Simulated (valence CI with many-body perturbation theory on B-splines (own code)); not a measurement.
Rg⁹⁶⁺: electric-dipole lines

Method: configuration interaction combined with many-body perturbation theory (CI+MBPT): five valence electrons over a frozen Dirac-Fock core [Ne], a basis of 11 s, 11 p, 10 d, 8 f, 5 g, 2 h functions for each j, with the one-electron correlation potential Σ1 (screened to all orders), the two-electron term Σ2, the three-electron term Σ3, Breit, model QED; selected single and double excitations, second order for the rest, scaled by the run's own slope (own B-spline code, finite nucleus).

The last digits are not significant, and no measured levels were compared; by estimate large intervals hold to a few tenths of a per cent, small ones and those within an open d or f shell to about a per cent. Among the levels kept, up to 3900 cm⁻¹ of a level comes from second order outside the variational space, and about a tenth of that is noise between levels of different J, which matters for small intervals. The start configuration was taken from a lighter ion of the sequence.

Lines 1 to 50 of 560 in falling wavelength, among levels below 7203.7 eV, chosen from the strongest by gf and those to the six lowest levels. Wavelengths and rates use the calculated energies. Electric multipoles are in the length gauge, E1 and E2 with the static RPA response of the core. Weak lines are less certain than strong ones. Lines between different terms over intervals too small for the method are left out, as are lines whose strength nearly cancels. The highest levels of a list are the least certain.

Levels are named by their leading jj configuration (3d3/2^4 stands for four electrons in 3d with j = 3/2), which in mixed levels can hold well under half, so a name can repeat and another be missing. Letters in brackets count levels of one name in rising energy.

```tsv
λ vac (Å)	Upper	Lower	A (s⁻¹)	log gf	Branch %
86.80	(3s^2 3p1/2^2 4p1/2) J=1/2	(3s^2 3p1/2^2 4s) J=1/2	3.65e+10	-1.08	0.0
45.38	(3s 3p1/2^2 3d3/2 3d5/2) J=9/2	(3s^2 3p1/2 3d3/2 3d5/2) J=7/2 [b]	2.56e+10	-1.10	0.8
42.59	(3s 3p1/2 3p3/2^2 3d3/2) J=9/2	(3s^2 3p3/2^2 3d3/2) J=7/2	3.40e+10	-1.03	0.1
38.94	(3s 3p1/2 3p3/2^2 3d5/2) J=11/2	(3s^2 3p3/2^2 3d5/2) J=9/2	5.48e+10	-0.83	0.2
38.61	(3s 3p1/2^2 3p3/2^2) J=5/2	(3s^2 3p1/2 3p3/2^2) J=5/2	2.67e+10	-1.45	0.2
38.35	(3s 3p1/2 3p3/2^2 3d5/2) J=9/2 [b]	(3s^2 3p3/2^2 3d5/2) J=7/2	5.54e+10	-0.91	0.2
38.01	(3s^2 3p1/2 3p3/2 3d3/2) J=3/2 [a]	(3s^2 3p1/2 3p3/2^2) J=1/2	5.89e+08	-3.29	0.0
37.86	(3s 3p1/2 3p3/2^2 3d5/2) J=7/2 [e]	(3s^2 3p3/2^2 3d5/2) J=5/2 [b]	5.09e+10	-1.06	0.1
37.60	(3s 3p1/2^2 3d5/2^2) J=9/2	(3s^2 3p1/2 3d5/2^2) J=9/2	4.71e+10	-1.00	0.8
36.94	(3s 3p1/2^2 3p3/2 3d5/2) J=9/2	(3s^2 3p1/2 3p3/2 3d5/2) J=7/2 [a]	6.82e+10	-0.86	60.2
36.78	(3s 3p1/2^2 3p3/2^2) J=5/2	(3s^2 3p1/2 3p3/2^2) J=3/2	5.06e+10	-1.21	0.3
36.78	(3s 3p1/2^2 3d5/2^2) J=9/2	(3s^2 3p1/2 3d5/2^2) J=7/2	8.63e+10	-0.76	1.5
36.49	(3s^2 3p1/2 3p3/2 3d3/2) J=1/2 [a]	(3s^2 3p1/2 3p3/2^2) J=1/2	3.94e+10	-1.80	0.2
36.07	(3s 3p1/2^2 3p3/2 3d5/2) J=5/2	(3s^2 3p1/2 3p3/2 3d5/2) J=3/2 [a]	6.52e+10	-1.12	0.5
36.04	(3p1/2^2 3p3/2 3d3/2^2) J=7/2	(3s 3p1/2 3p3/2 3d3/2^2) J=7/2 [b]	7.71e+10	-0.92	0.1
36.04	(3s 3p1/2^2 3d5/2^2) J=5/2	(3s^2 3p1/2 3d5/2^2) J=3/2	7.57e+10	-1.05	1.2
36.03	(3s 3p1/2^2 3d3/2 3d5/2) J=7/2 [a]	(3s^2 3p1/2 3d3/2 3d5/2) J=7/2 [a]	6.01e+10	-1.03	2.0
35.81	(3s 3p1/2^2 3d3/2 3d5/2) J=7/2 [a]	(3s^2 3p1/2 3d3/2 3d5/2) J=5/2 [a]	5.82e+10	-1.05	1.9
35.66	(3s 3p1/2 3p3/2^2 3d3/2) J=7/2 [c]	(3s^2 3p3/2^2 3d3/2) J=7/2	6.58e+10	-1.00	0.0
35.55	(3s^2 3p1/2 3p3/2 3d3/2) J=1/2 [b]	(3s^2 3p1/2 3p3/2^2) J=1/2	7.25e+10	-1.56	1.4
35.37	(3s^2 3p1/2 3p3/2 3d3/2) J=3/2 [b]	(3s^2 3p1/2 3p3/2^2) J=1/2	8.77e+09	-2.18	0.0
35.26	(3s 3p1/2^2 3d3/2 3d5/2) J=9/2	(3s^2 3p1/2 3d3/2 3d5/2) J=9/2	6.08e+10	-0.95	1.9
35.04	(3s^2 3p1/2 3p3/2 3d3/2) J=3/2 [a]	(3s^2 3p1/2 3p3/2^2) J=5/2	3.87e+10	-1.55	0.3
34.59	(3s 3p1/2^2 3d3/2^2) J=3/2	(3s^2 3p1/2 3d3/2^2) J=5/2	1.22e+11	-1.06	54.9
34.25	(3s 3p1/2^2 3d5/2^2) J=3/2	(3s^2 3p1/2 3d5/2^2) J=5/2	1.19e+11	-1.08	1.8
33.97	(3p1/2^2 3p3/2 3d3/2^2) J=3/2 [b]	(3s 3p1/2 3p3/2 3d3/2^2) J=5/2 [d]	1.21e+11	-1.08	0.1
33.91	(3s^2 3p1/2 3p3/2 3d3/2) J=5/2 [a]	(3s^2 3p1/2 3p3/2^2) J=5/2	2.73e+10	-1.55	16.4
33.71	(3s 3p1/2^2 3d3/2 3d5/2) J=7/2 [b]	(3s^2 3p1/2 3d3/2 3d5/2) J=9/2	1.08e+11	-0.83	3.2
33.68	(3s^2 3p1/2 3d3/2^2) J=5/2	(3s^2 3p1/2 3p3/2 3d3/2) J=7/2	9.22e+10	-1.03	0.9
33.65	(3s 3p1/2 3p3/2^2 3d5/2) J=9/2 [c]	(3s^2 3p3/2^2 3d5/2) J=9/2	7.05e+10	-0.92	0.1
33.65	(3s 3p1/2^2 3d5/2^2) J=7/2	(3s^2 3p1/2 3d5/2^2) J=9/2	1.17e+11	-0.80	1.9
33.63	(3s^2 3p1/2 3d3/2 3d5/2) J=5/2 [b]	(3s^2 3p1/2 3p3/2 3d5/2) J=7/2 [b]	9.68e+10	-1.01	0.6
33.53	(3s^2 3p1/2 3p3/2 3d3/2) J=3/2 [a]	(3s^2 3p1/2 3p3/2^2) J=3/2	4.53e+10	-1.52	0.3
33.34	(3s 3p1/2 3p3/2^2 3d5/2) J=7/2 [c]	(3s^2 3p3/2^2 3d5/2) J=9/2	7.35e+10	-1.01	0.1
33.10	(3p1/2^2 3p3/2^2 3d3/2) J=5/2	(3s 3p1/2 3p3/2^2 3d3/2) J=7/2 [b]	8.01e+10	-1.10	0.1
32.78	(3s^2 3p1/2 3p3/2 3d3/2) J=3/2 [b]	(3s^2 3p1/2 3p3/2^2) J=5/2	9.44e+10	-1.22	0.5
32.64	(3s 3p1/2 3p3/2^2 3d3/2) J=5/2 [e]	(3s^2 3p3/2^2 3d3/2) J=7/2	9.78e+10	-1.03	0.0
32.61	(3s 3p1/2^2 3p3/2 3d5/2) J=7/2 [b]	(3s^2 3p1/2 3p3/2 3d5/2) J=9/2	1.01e+11	-0.89	0.2
32.49	(3s^2 3p1/2 3p3/2 3d3/2) J=5/2 [a]	(3s^2 3p1/2 3p3/2^2) J=3/2	2.31e+09	-2.66	1.4
32.36	(3s^2 3p1/2 3p3/2 3d3/2) J=7/2	(3s^2 3p1/2 3p3/2^2) J=5/2	7.88e+09	-2.00	32.6
32.34	(3s^2 3p1/2 3p3/2 3d3/2) J=1/2 [a]	(3s^2 3p1/2 3p3/2^2) J=3/2	6.97e+08	-3.66	0.0
32.22	(3s 3p1/2 3p3/2 3d3/2^2) J=5/2 [e]	(3s^2 3p3/2 3d3/2^2) J=7/2	8.47e+10	-1.10	0.0
32.04	(3p1/2^2 3p3/2 3d3/2^2) J=5/2	(3p1/2^2 3p3/2^2 3d3/2) J=7/2	1.48e+11	-0.86	0.3
31.74	(3p1/2^2 3p3/2^2 3d3/2) J=7/2	(3s 3p1/2 3p3/2^2 3d3/2) J=9/2	1.84e+11	-0.65	0.2
31.68	(3s^2 3p1/2^2 3d3/2) J=3/2	(3s^2 3p1/2^2 3p3/2) J=3/2	3.31e+10	-1.70	100.0
31.59	(3s^2 3p1/2 3p3/2 3d3/2) J=1/2 [b]	(3s^2 3p1/2 3p3/2^2) J=3/2	1.67e+10	-2.30	0.3
31.45	(3s^2 3p1/2 3p3/2 3d3/2) J=3/2 [b]	(3s^2 3p1/2 3p3/2^2) J=3/2	7.10e+08	-3.38	0.0
31.20	(3p1/2^2 3p3/2 3d3/2^2) J=7/2	(3s 3p1/2 3p3/2 3d3/2^2) J=9/2	1.85e+11	-0.66	0.2
30.22	(3p1/2^2 3p3/2 3d3/2^2) J=5/2	(3s 3p1/2 3p3/2 3d3/2^2) J=7/2 [a]	1.11e+11	-1.04	0.2
28.03	(3s^2 3p1/2 3p3/2 3d3/2) J=1/2 [c]	(3s^2 3p1/2 3p3/2^2) J=1/2	9.24e+09	-2.66	0.0
```

Run time: the run behind this took 2.6 min of wall time on one thread of Arm Neoverse V2. The host was shared with other jobs, which can slow a run.
